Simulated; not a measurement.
A set of 12 reactions (redistribution), with CCSD(T)/CBS values in kJ/mol:

```tsv
reaction	ΔE
`O=CBBr` + `[CH3][GaH][F]` → `FBBr` + `[CH3][GaH][CH]=O`	-20.9
`[OH][Al]([SiH3])[Cl]` + `OCO[SiH2]F` → `O[CH2][Al]([OH])[Cl]` + `F[SiH2]O[SiH3]`	-122.2
`[OH][GaH2]` + `C[SiH2]C(=N)N` → `N=[C](N)[GaH2]` + `C[SiH2]O`	-23.3
`CNBB(O)S` + `BCBr` → `BB(O)S` + `CNBCBr`	25.3
`[NH2][GaH][SiH2]O` + `CO[SiH](N)O` → `[NH2][GaH][NH2]` + `CO[SiH](O)[SiH2]O`	61.2
`C[O][GeH]([F])[AlH2]` + `CB(C)O` → `C[O][GeH]([OH])[F]` + `C[B](C)[AlH2]`	157.7
`CO[SiH](F)O[SiH3]` + `F[Si](Cl)(Br)Br` → `CO[SiH](Br)O[SiH3]` + `F[Si](F)(Cl)Br`	-2.7
`COB(N)[SiH3]` + `[AlH2][BH]Cl` → `CO[B]([AlH2])[SiH3]` + `NBCl`	-17.9
`[SiH3][S][AlH][SH]` + `FC([SiH3])[SiH2]S` → `F[CH]([SiH3])[AlH][SH]` + `[SiH3]S[SiH2]S`	53.4
`O[SiH2]N[SiH](O)O` + `CN([SiH3])[SiH2]Cl` → `CN([SiH3])[SiH2]O` + `O[SiH](O)N[SiH2]Cl`	8.6
`COB[SiH2][SiH3]` + `[SiH3][SiH2][GeH3]` → `COB[SiH3]` + `[SiH3][SiH2][SiH2][GeH3]`	-1.5
`O=CB[SiH2]F` + `NC[CH2][GeH3]` → `NCC[SiH2]F` + `O=C[BH][GeH3]`	-30.2
```

Gas-phase electronic energies from the program, PBE0-D4/def2-TZVP geometries. CCSD(T)/CBS adds triple-zeta CCSD(T) − MP2 to the extrapolated MP2 energy (def2 sets, frozen cores). This one scheme is used for every species. DFT in def2-TZVPP. B3LYP here is the variant with VWN-RPA as its local correlation; programs differ in this. For Br, Ga, Ge outer-core shells are correlated without core-valence functions, which leaves a few kJ/mol of doubt a bond. Scalar relativity is left out up to krypton. One conformer a species, not always the lowest. Close contacts that the SMILES don't draw, and that count in the energies: Br···B 2.32 Å in `BCBr`; B···O 1.95 Å in `O=CB[SiH2]F`.

Task: Give the mean, mean absolute and largest difference (level minus CCSD(T)/CBS, kJ/mol) for: PBE-D4, r2SCAN-D4, PBE0-D4, ωB97M-V, B2PLYP, PBE0, B3LYP, SCS-MP2/def2-TZVPP, CCSD/def2-TZVPP, CCSD(T)/def2-TZVPP, MP2/def2-QZVPP, SCS-MP2/def2-QZVPP, HF/CBS(def2), CCSD/CBS(def2). (An estimate is asked.)

Result: The calculation gave: 
```csv
level,mean,mean absolute,largest
PBE-D4,3.0,5.8,25.4
r2SCAN-D4,1.4,2.8,8.5
PBE0-D4,2.1,3.5,19.3
ωB97M-V,0.4,2.0,7.2
B2PLYP,0.7,1.8,5.0
PBE0,2.5,4.0,19.7
B3LYP,1.0,3.2,10.0
SCS-MP2/def2-TZVPP,0.0,2.0,-6.4
CCSD/def2-TZVPP,0.3,1.7,-4.0
CCSD(T)/def2-TZVPP,0.9,1.7,6.0
MP2/def2-QZVPP,-0.4,1.9,-11.7
SCS-MP2/def2-QZVPP,-0.7,2.2,-11.0
HF/CBS(def2),-2.6,6.8,-23.0
CCSD/CBS(def2),-0.6,1.4,-4.8
```

The largest T1 diagnostic in the set is 0.019, for `O=CB[SiH2]F` (customary mark 0.02).

CCSD(T)/CBS is a level of theory with its own doubt, and the functionals carry their triple-zeta basis error, so these figures describe this set and don't rank the functionals.

Wall-clock times of runs on species here (4 to 14 atoms): PBE-D4/def2-TZVPP single point (48 runs), 0.95 to 14 s each on 2 to 8 threads, plus one NVIDIA H100 GPU for 6 of the runs; B97M-V/def2-TZVPP single point (29 runs), 3 to 25 s each on 2 to 8 threads; MP2/def2-QZVPP single point (44 runs), 3.7 to 52 s each on 2 to 8 threads, plus one NVIDIA H100 GPU for 7 of the runs; PBE0-D4/def2-TZVP vibrational analysis (29 runs), 34 s to 4.5 min each on 2 to 8 threads. They ran on various AMD EPYC, Arm Neoverse and Intel Xeon processors (where recorded). Some hosts and some GPUs were shared with other jobs. The program was a development build.
